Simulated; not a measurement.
All-electron atom: Cn+ in [Rn] 5f13 6d10 7s2 (not the ground configuration). Method: scalar-relativistic Kohn-Sham, PBE, spin-polarised, spherical densities, finite nucleus; open shells are filled with parallel spins first (spin-orbit coupling, left out, can overturn this in heavy ions); Fermi nuclear charge, rms radius 6.07 fm (estimated from 0.836 A^(1/3) + 0.57 fm); computed with a radial shooting solver on a logarithmic mesh with Libxc functionals.

Unscreened Slater integrals over Kohn-Sham orbitals (cm^-1). They are taken over the spin-up orbitals.

integral    value
F0(7s,7s)   86743
F0(7s,6d)   98200
G2(7s,6d)   33570
F0(7s,6p)  105380
G1(7s,6p)   12003
F0(6d,6d)  121630
F2(6d,6d)   64514
F4(6d,6d)   43233
F0(6d,6p)  139650
F2(6d,6p)   68631
G1(6d,6p)   77086
G3(6d,6p)   48642
F0(6p,6p)  171900
F2(6p,6p)   94213

Cost: the calculation behind this took 0.35 s on one thread (processor not recorded).
